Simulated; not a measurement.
Ionisation ladder of titanium, from Ti I to Ti IV. Each ion is in the ground configuration listed by NIST, and IE = E(next ion) - E(this ion). All-electron calculation, Dirac Kohn-Sham, BLYP, spin-unpolarised, spherical densities, finite nucleus; open shells fill j = l - 1/2 first; Fermi nuclear charge, rms radius 3.5921 fm. Program: a radial shooting solver on a logarithmic mesh with Libxc functionals.

species,configuration,"IE, Delta-SCF (eV)",-e(HOMO) (eV),HOMO,<r> HOMO (bohr),"IE, NIST (eV)",kind,error (eV)
Ti I,[Ar] 3d2 4s2,7.284,4.151,3d3/2,1.62,6.828,exp.,+0.456
Ti II,[Ar] 3d2 4s1,13.714,10.380,4s1/2,3.18,13.576,exp.,+0.138
Ti III,[Ar] 3d2,26.967,19.709,3d3/2,1.44,27.492,exp.,-0.525
Ti IV,[Ar] 3d1,43.303,34.706,3d3/2,1.27,43.267,exp.,+0.035

Reference values: NIST Atomic Spectra Database (measured). The ionisation energy per charge of the ion left behind rises most, in proportion, at Ti III ([Ar] 3d2), from 6.857 to 8.989 eV. Against the entries that are not theoretical the mean signed error is +1.5 % and the largest +6.7 %. Spin polarisation and multiplet splitting are left out, so open shells lie too high by an amount that depends on their filling.

Beside tabulated values, note that spin-unpolarised runs miss the spin-polarisation part of the exchange energy of open shells.

Run times: 5 timed runs behind this took 0.08 to 3.6 s of wall time each (median 0.09 s), on one thread (processor not recorded).
